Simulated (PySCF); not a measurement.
## Ionisation energy of Fm(57+) by level of theory

Fm(57+) [Kr] 4d7 [4d3/2^4 4d5/2^3, M_J = 9/2] → Fm(58+) [Kr] 4d6 [4d3/2^4 4d5/2^2, M_J = 4], as a difference of total energies. All numbers are calculated (PySCF 2.14, the two-component X2C-1e Hamiltonian, in an uncontracted even-tempered set (16 s from 9.6 bohr⁻², ratio 2.8; 14 p from 12 bohr⁻², ratio 2.8; 9 d from 12 bohr⁻², ratio 2.8; 3 f from 50 bohr⁻², ratio 3)). Correlated levels: [Ar] 3d10 frozen; the 90 highest virtual spinors dropped. "Screened" scales the spin-orbit matrix elements by Boettger's factors to mimic the two-electron term; Breit and QED terms are absent.

```json
{"method": "GHF (spin-free)", "ionisation energy (eV)": "3677.5"}
{"method": "GMP2 (spin-free)", "ionisation energy (eV)": "3677.8"}
{"method": "GHF (screened spin-orbit)", "ionisation energy (eV)": "3645.9"}
{"method": "GMP2 (screened spin-orbit)", "ionisation energy (eV)": "3645.8"}
```

Breit and QED terms and the two-electron picture change are absent.

The spin-free rows relax to the high-spin LS determinant and lack the spin-orbit shift.

The labels give the starting determinants; with spin-orbit coupling the two ends relaxed to ⟨J²⟩ = 24.75, ⟨L²⟩ = 16.83, ⟨S²⟩ = 2.68 and ⟨J²⟩ = 20.00, ⟨L²⟩ = 14.06, ⟨S²⟩ = 2.92.

For comparison: 3647 ± 6 eV (theoretical estimate listed by NIST; NIST Atomic Spectra Database, ionization energies).
